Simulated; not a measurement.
Isolated molecules relaxed with PBE0-D4/def2-TZVP; ΔE leaves out vibrations. CCSD(T)/CBS is the MP2 limit (def2-TZVPP, def2-QZVPP) plus CCSD(T) − MP2 in def2-TZVPP, frozen cores. This one scheme is used for every species. Functionals use def2-TZVPP. B3LYP here is the variant with VWN-RPA as its local correlation; programs differ in this. Elements past krypton have def2 core potentials. For I outer-core shells are correlated without core-valence functions, which leaves a few kJ/mol of doubt a bond. Each species was taken in one conformer, which may not be the lowest.

Reaction (formal loss of a carbene): `O[SiH](I)CF` → `[CH]F` + `O[SiH2]I`

`O[SiH](I)CF`:

```xyz
9

O    -1.787   -0.021    0.651
Si   -0.544    0.452   -0.295
I     0.296    2.663    0.349
C     0.977   -0.656   -0.160
F     0.658   -1.961   -0.513
H    -1.669   -0.037    1.602
H    -1.076    0.512   -1.669
H     1.377   -0.657    0.860
H     1.768   -0.294   -0.826
```

`[CH]F`:

Cartesian coordinates in Å:
```
C -0.335 -0.246 -0.294
F 0.145 0.963 -0.289
H 0.190 -0.717 0.584
```

`O[SiH2]I`:

```xyz
6

O     1.051    0.755   -0.393
Si   -0.388    0.110    0.041
I    -0.420   -2.313   -0.298
H     1.847    0.405    0.012
H    -0.690    0.319    1.476
H    -1.400    0.724   -0.838
```

```json
{"level": "PBE0-D4", "ΔE (eV)": "4.26", "difference from CCSD(T)/CBS": "0.25"}
{"level": "ωB97M-V", "ΔE (eV)": "4.00", "difference from CCSD(T)/CBS": "-0.01"}
{"level": "B2PLYP", "ΔE (eV)": "3.97", "difference from CCSD(T)/CBS": "-0.04"}
{"level": "PBE", "ΔE (eV)": "4.11", "difference from CCSD(T)/CBS": "0.10"}
{"level": "r2SCAN", "ΔE (eV)": "4.21", "difference from CCSD(T)/CBS": "0.20"}
{"level": "B3LYP", "ΔE (eV)": "3.88", "difference from CCSD(T)/CBS": "-0.13"}
{"level": "HF/def2-TZVPP", "ΔE (eV)": "3.46", "difference from CCSD(T)/CBS": "-0.55"}
{"level": "MP2/def2-TZVPP", "ΔE (eV)": "4.21", "difference from CCSD(T)/CBS": "0.20"}
{"level": "SCS-MP2/def2-TZVPP", "ΔE (eV)": "4.01", "difference from CCSD(T)/CBS": "0.00"}
{"level": "CCSD(T)/def2-TZVPP", "ΔE (eV)": "3.92", "difference from CCSD(T)/CBS": "-0.09"}
{"level": "HF/def2-QZVPP", "ΔE (eV)": "3.45", "difference from CCSD(T)/CBS": "-0.56"}
{"level": "MP2/def2-QZVPP", "ΔE (eV)": "4.26", "difference from CCSD(T)/CBS": "0.25"}
{"level": "SCS-MP2/def2-QZVPP", "ΔE (eV)": "4.05", "difference from CCSD(T)/CBS": "0.04"}
{"level": "HF/CBS(def2)", "ΔE (eV)": "3.45", "difference from CCSD(T)/CBS": "-0.56"}
{"level": "MP2/CBS(def2)", "ΔE (eV)": "4.30", "difference from CCSD(T)/CBS": "0.29"}
{"level": "CCSD/CBS(def2)", "ΔE (eV)": "3.97", "difference from CCSD(T)/CBS": "-0.04"}
{"level": "CCSD(T)/CBS", "ΔE (eV)": "4.01", "difference from CCSD(T)/CBS": "0"}
```

Largest T1 diagnostic among the species: 0.018.

From PBE to PBE0 (25 % exact exchange), in def2-TZVPP and without D4, ΔE moves by +0.07 eV. The D4 term adds +0.13 eV with B3LYP and +0.07 eV with PBE0; it sums over pairs of atoms, weighted by their polarisabilities, and B3LYP, whose exchange is more repulsive, gets the larger term. In def2-TZVPP, CCSD(T) changes the Hartree–Fock value by +0.46 eV (the triples alone add +0.03 eV) and MP2 changes it by +0.76 eV.

CCSD(T)/CBS has its own doubt, a few kJ/mol and more with outer-core shells, so smaller differences from it don't rank the levels.

Wall-clock times of runs on species here (3 to 9 atoms): PBE0-D4/def2-TZVPP single point (3 runs), 0.71 to 14 s each on 2 to 4 threads; CCSD(T)/def2-QZVPP single point, 8.5 s on 2 threads; B97M-V/def2-TZVPP single point (2 runs), 1.6 to 24 s each on 2 threads; MP2/def2-QZVPP single point (2 runs), 16 to 21 s each on 2 to 4 threads; CCSD(T)/def2-TZVPP single point (3 runs), 1.8 s to 3.3 min each on 2 to 4 threads; PBE0-D4/def2-TZVP relaxation (3 runs), 6 s to 1.9 min each on 2 to 4 threads. They ran on AMD EPYC or Arm Neoverse V2 (where recorded). Some hosts were shared, so the times are rough. The program was a development build.
